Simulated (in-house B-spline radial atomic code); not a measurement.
A run on Ta- that did not converge. Method: scalar-relativistic (X2C) HSE06, spin-polarised, spherical fractional occupations, exact exchange averaged over the configuration, Fermi nucleus of rms radius 5.3507 fm; computed with an all-electron radial atomic-structure program (B-spline basis).

Command:
```bash
python run_scf.py task.json out
```
Settings (nuclear radius in fm, mass in u):
```
Z                73
configuration    [Xe] 4f14 5d4 6s2
hamiltonian      x2c
method           hse06
spin_polarised   True
nucleus          fermi
rms_radius       5.3507
atomic_mass      180.948
speed_of_light   137.035999084
exact_exchange   averaged over the configuration
```

First and last ten iterations of the last attempt (damped for 15 steps, keeping 80 % of the old Fock matrix, then DIIS):
```
 iter        energy (Eh)    residual
    1      -15603.149389    4.99e-01
    2      -15409.452077    1.30e+00
    3      -15596.829513    4.91e-01
    4      -15601.991359    2.41e-01
    5      -15603.886747    1.17e-01
    6      -15604.536015    6.15e-02
    7      -15604.766293    3.91e-02
    8      -15604.858142    2.56e-02
    9      -15604.898474    1.81e-02
   10      -15604.916602    1.23e-02
  111      -15601.740958    9.48e-02
  112      -15601.739785    9.49e-02
  113      -15601.731925    9.50e-02
  114      -15601.733169    9.50e-02
  115      -15602.680056    8.56e-02
  116      -15604.927686    4.74e-03
  117      -15604.927190    5.08e-03
  118      -15601.812286    9.36e-02
  119      -15602.668656    8.59e-02
  120      -15602.665491    8.60e-02
 not converged after 120 iterations
```

The smallest residual met was 2.7e-03; the threshold is about 7e-07. No energy from this run should be used. Time taken, with all properties: 46 s on 1 thread of Arm Neoverse N1, on a shared host.
